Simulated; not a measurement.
Computed with an electronic-structure code on PBE0-D4/def2-TZVP structures; ΔE is electronic, products minus reactants. CBS: MP2 limit from def2 TZ/QZ plus the TZ coupled-cluster correction, frozen cores. Functionals use def2-TZVPP. B3LYP here is the variant with VWN-RPA as its local correlation; programs differ in this. HSE06 is defined as in plane-wave codes. One conformer a species, not always the lowest.

Consider the ligand exchange at the Si–O bond: `C[SiH2]OB[SiH3]` + `OC(F)(F)F` → `C[SiH2]OC(F)(F)F` + `OB[SiH3]`.

`C[SiH2]OB[SiH3]`:

```xyz
14

C     1.907   -0.803    1.363
Si    0.692   -1.626    0.225
O    -0.397   -0.548   -0.431
B    -0.592    0.777   -0.313
Si   -2.090    1.698   -1.330
H     1.406   -0.322    2.206
H     2.498   -0.048    0.840
H     2.595   -1.555    1.762
H    -0.113   -2.643    0.947
H     1.383   -2.267   -0.922
H     0.137    1.420    0.408
H    -2.900    0.775   -2.172
H    -3.005    2.382   -0.370
H    -1.522    2.760   -2.212
```

`OC(F)(F)F`:

Cartesian coordinates in Å:
```
O 0.089 -0.855 -0.671
C 0.142 0.251 0.084
F -0.898 1.067 -0.137
F 1.254 0.901 -0.202
F 0.135 -0.028 1.395
H -0.721 -1.336 -0.469
```

`C[SiH2]OC(F)(F)F`:

Z-matrix (Å, degrees):
```
C
Si 1 1.852
H 1 1.092 2 111.0
H 1 1.092 2 110.9 3 -120.8
H 1 1.094 2 109.9 3 119.7
O 2 1.686 1 110.5 3 64.0
H 2 1.479 1 112.2 3 178.4
H 2 1.483 1 111.9 3 -56.5
C 6 1.323 2 127.1 1 -83.0
F 9 1.328 6 110.3 2 161.3
F 9 1.348 6 112.3 2 41.3
F 9 1.339 6 112.2 2 -78.7
```

`OB[SiH3]`:

Z-matrix (Å, degrees):
```
Si
B 1 2.027
H 1 1.492 2 109.6
H 1 1.488 2 113.7 3 -121.5
H 1 1.492 2 109.6 3 117.0
O 2 1.350 1 119.4 3 121.3
H 2 1.206 1 121.4 3 -58.6
H 6 0.962 2 113.7 1 -180.0
```

| level | ΔE (kJ/mol) |
| --- | --- |
| B3LYP-D4 | -6.2 |
| HSE06-D4 | -5.6 |
| r2SCAN | -7.3 |
| MP2/def2-TZVPP | -5.8 |
| CCSD/def2-TZVPP | -5.5 |
| HF/def2-QZVPP | -2.8 |
| SCS-MP2/def2-QZVPP | -5.7 |
| MP2/CBS(def2) | -6.3 |

(1) What does CCSD(T)/CBS give? (Best estimate.)

Largest T1 diagnostic among the species: 0.014.

## Answers

(1) Computed: -6.2 kJ/mol. The listed levels differ from it by 0.0, 0.6, -1.1, 0.4, 0.7, 3.4, 0.5, -0.1 kJ/mol.

Leaving LDA and LC-ωPBE aside and taking each functional with its dispersion term where it has one, the values, not all of them listed here, spread over 3.7 kJ/mol, from ωB97X-V to BHLYP-D4. At CCSD(T), def2-SVP lies −4.5 kJ/mol from the extrapolated value and def2-TZVPP +0.5 kJ/mol.

CCSD(T)/CBS has its own doubt, a few kJ/mol and more with outer-core shells, so smaller differences from it don't rank the levels.

Wall times of runs on species here (6 to 14 atoms): PBE0-D4/def2-TZVPP single point (4 runs), 1.6 to 9.5 s each on 2 to 4 threads, plus one NVIDIA H100 GPU for one of the runs; B3LYP-D4/def2-TZVPP single point (4 runs), 2.4 to 7.5 s each on 2 to 4 threads, plus one NVIDIA H100 GPU for one of the runs; MP2/def2-QZVPP single point (4 runs), 8 to 26 s each on 2 to 4 threads, plus one NVIDIA H100 GPU for one of the runs; PBE0-D4/def2-TZVP vibrational analysis (3 runs), 57 s to 2.9 min each on 2 to 4 threads. They ran on Arm Neoverse V1 or Arm Neoverse V2 (where recorded). Some hosts and some GPUs were shared, so the times are rough. The program was a development build.
